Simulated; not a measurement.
Consider the substitution at a C–Se bond: `O=C(S)[SeH]` + NH₃ → `NC(=O)S` + H₂Se.

Isolated molecules relaxed with PBE0-D4/def2-TZVP; ΔE leaves out vibrations. CCSD(T)/CBS is the MP2 limit (def2-TZVPP, def2-QZVPP) plus CCSD(T) − MP2 in def2-TZVPP, frozen cores. This one scheme is used for every species. DFT in def2-TZVPP. HSE06 is defined as in plane-wave codes. For Se outer-core shells are correlated without core-valence functions, which leaves a few kJ/mol of doubt a bond. Scalar relativity is left out up to krypton. One conformer a species, not always the lowest.

```tsv
level	ΔE (kJ/mol)	difference from CCSD(T)/CBS
LDA (SPW92)	-44.2	-15.5
r2SCAN-D4	-33.0	-4.3
PBE0-D4	-37.4	-8.7
HSE06-D4	-36.8	-8.1
B2PLYP	-32.8	-4.1
PBE-QIDH	-39.1	-10.4
PBE	-29.5	-0.8
r2SCAN	-33.4	-4.7
PBE0	-39.7	-11.0
r2SCANh	-36.8	-8.1
BHLYP	-48.1	-19.4
LC-ωPBE	-50.3	-21.6
RPA@PBE/def2-TZVPP	-26.8	1.9
HF/def2-SVP	-82.8	-54.1
CCSD/def2-SVP	-62.3	-33.6
SCS-MP2/def2-TZVPP	-28.6	0.1
CCSD(T)/CBS	-28.7	0
```

Largest T1 diagnostic among the species: 0.015.

At CCSD(T), def2-SVP lies −28.8 kJ/mol from the extrapolated value and def2-TZVPP −1.8 kJ/mol. From r2SCAN to r2SCAN0 (25 % exact exchange), in def2-TZVPP and without D4, ΔE moves by −8.3 kJ/mol.

CCSD(T)/CBS has its own doubt, a few kJ/mol and more with outer-core shells, so smaller differences from it don't rank the levels.

Wall-clock times of runs on species here (3 to 7 atoms): CCSD(T)/def2-SVP single point (4 runs), 0.51 to 4.8 s each; PBE0-D4/def2-TZVP vibrational analysis (4 runs), 4.5 s to 1.9 min each. They ran on 2 threads of various AMD EPYC, Arm Neoverse and Intel Xeon processors. The hosts were shared, so the times are rough. The program was a development build.
